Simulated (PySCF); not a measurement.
Bk(65+): ionisation energy

Bk(65+) [Ar] 3d10 4s2 4p2 [4p1/2^2, M_J = 0] → Bk(66+) [Ar] 3d10 4s2 4p1 [4p1/2^1, M_J = 1/2], as a difference of total energies. Calculation: PySCF 2.14, in an uncontracted even-tempered set (15 s from 12 bohr⁻², ratio 2.8; 14 p from 16 bohr⁻², ratio 2.8; 8 d from 29 bohr⁻², ratio 2.8; 4 f from 66 bohr⁻², ratio 3); the two-component X2C-1e Hamiltonian. Correlated levels: [Ne] frozen; the 76 highest virtual spinors dropped. "Screened" scales the spin-orbit matrix elements by Boettger's factors to mimic the two-electron term; Breit and QED terms are absent.

```json
{"method": "GHF (spin-free)", "ionisation energy (eV)": "4635.4"}
{"method": "GMP2 (spin-free)", "ionisation energy (eV)": "4636.5"}
{"method": "GHF (screened spin-orbit)", "ionisation energy (eV)": "4929.4"}
{"method": "GMP2 (screened spin-orbit)", "ionisation energy (eV)": "4931.0"}
```

Breit and QED terms and the two-electron picture change are absent.

The spin-free rows relax to the high-spin LS determinant and lack the spin-orbit shift.

The labels give the starting determinants; with spin-orbit coupling the two ends relaxed to ⟨J²⟩ = 0.00, ⟨L²⟩ = 1.47, ⟨S²⟩ = 1.47 and ⟨J²⟩ = 0.75, ⟨L²⟩ = 2.18, ⟨S²⟩ = 0.93.

For comparison: 4940 ± 30 eV (theoretical estimate listed by NIST; NIST Atomic Spectra Database, ionization energies).
